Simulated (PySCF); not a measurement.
Multinuclear NMR of BrH9O3Si4

Numbering as in the mapped SMILES `[SiH3:1][O:2][SiH:3]([O:4][SiH3:5])[O:6][SiH2:7][Br:8]`. Hydrogens are named by the atom that carries them.

Computed data (PySCF): PBE0/pcSseg-1 with gauge-including orbitals, coordinates at the PBE0-D3(BJ)/def2-SVP level. No solvent model, a single conformation, no relativistic terms, rapidly exchanging positions averaged.

**Question.** Predict the 29Si NMR data.

**Answer.** 
```json
{"atoms": "Si7", "environment": "silicon bonded to Br, O, 2 H", "σ (ppm)": "367.9", "δ (ppm)": "-26.8"}
{"atoms": "Si1/Si5", "environment": "silicon bonded to O, 3 H", "σ (ppm)": "390.1", "δ (ppm)": "-45.4"}
{"atoms": "Si3", "environment": "silicon bonded to 3 O, H", "σ (ppm)": "425.6", "δ (ppm)": "-74.9"}
```

Shieldings were converted by a linear fit to measured shifts: 29Si: δ = 279.39 − 0.832σ (rms 9.7 ppm, 87 shifts, 23.4 ppm with the 5 outliers that the fit left out vs TMS, solution or neat liquid). Occasional misses reach two or three times the rms, and more in compound classes unlike the fitted ones.

On a 300 MHz spectrometer 29Si resonates near 59.6 MHz, so 1 ppm is 59.6 Hz.

**Question.** What are the 17O shifts?

**Answer.** 
```csv
atoms,environment,σ (ppm),δ (ppm)
O6,oxygen bonded to 2 Si,227.9,60.8
O2/O4,oxygen bonded to 2 Si,281.6,13.0
```

Shieldings were converted by a linear fit to measured shifts: 17O (scatter 13.4 ppm rms, 14.2 ppm with the 1 outlier that the fit left out vs liquid water, solution or neat liquid). A few per cent of atoms miss by over 2 rms, more outside the fitted compound classes.

On a 400 MHz spectrometer 17O resonates near 54.2 MHz, so 1 ppm is 54.2 Hz.

Relativistic effects, spin–orbit coupling among them, are left out; they matter for Br and for the light atoms bonded to it.

Run time: the PBE0/pcSseg-1 NMR shielding run behind this (17 atoms in its input) took 1.8 min on one thread of Arm Neoverse N1, with a peak memory of 1.2 GiB. The host was shared with other jobs, which can slow a run.
